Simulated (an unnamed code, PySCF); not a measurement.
Reaction R1 + R2 → P1 + P2, each structure at its B3LYP-D3(BJ)/def2-SVP stationary point, reached from a drawn start (curvature not checked).
P1: C4H12Si (SMILES C[Si](C)(C)C), charge 0, multiplicity 1.
R1, C3H9Si (SMILES C[Si](C)C) (charge 0, multiplicity 2):
```xyz
13

Si    -0.0006    -0.0007     0.6618
C      1.7932     0.0200     0.0486
H      2.3280     0.9176     0.3979
H      2.3487    -0.8648     0.3979
H      1.8177     0.0203    -1.0569
C     -0.9140     1.5428     0.0475
H     -0.9233     1.5651    -1.0579
H     -1.9597     1.5566     0.3938
H     -0.4268     2.4661     0.3993
C     -0.8792    -1.5630     0.0443
H     -1.9236    -1.6024     0.3929
H     -0.8906    -1.5818    -1.0611
H     -0.3698    -2.4759     0.3919
```
R2: C4H12Ti (SMILES [CH3][Ti]([CH3])([CH3])[CH3]), charge 0, multiplicity 1.
P2, C3H9Ti (SMILES [CH3][Ti]([CH3])[CH3]) (charge 0, multiplicity 2):
```xyz
13

Ti     0.000     0.000     0.404
C      2.050    -0.030     0.007
H      2.368     0.865    -0.557
H      2.591    -0.038     0.975
H      2.342    -0.933    -0.557
C     -0.999     1.790     0.006
H     -0.362     2.495    -0.558
H     -1.932     1.618    -0.558
H     -1.263     2.263     0.974
C     -1.051    -1.760     0.006
H     -1.329    -2.225     0.974
H     -1.979    -1.561    -0.559
H     -0.435    -2.483    -0.558
```

P less R. No zero-point or thermal terms; singlets are restricted closed shells; open shells are unrestricted; no spin–orbit coupling. The spin states of the d-block species are the ones drawn and need not be the lowest.

Cores are frozen in the correlated methods. CBS(a, b) extrapolates the correlation energy as X⁻³ and adds the Hartree–Fock energy of set b.

Codes used: the unnamed code with Gaussian orbitals; PySCF for the D3/D4 terms. No computed number here is a measurement.

Problem. What reaction energy does MP2/CBS(def2-TZVPP, def2-QZVPP) + ΔCCSD(T)/def2-TZVPP give?

Solution. -34.5 kcal/mol

Problem. Give the reaction energy at the level r2SCAN/def2-TZVPP.

Solution. -24.7 kcal/mol

Problem. Predict the reaction energy from PBE0-D3(BJ)/def2-TZVPP.

Solution. -30.2 kcal/mol
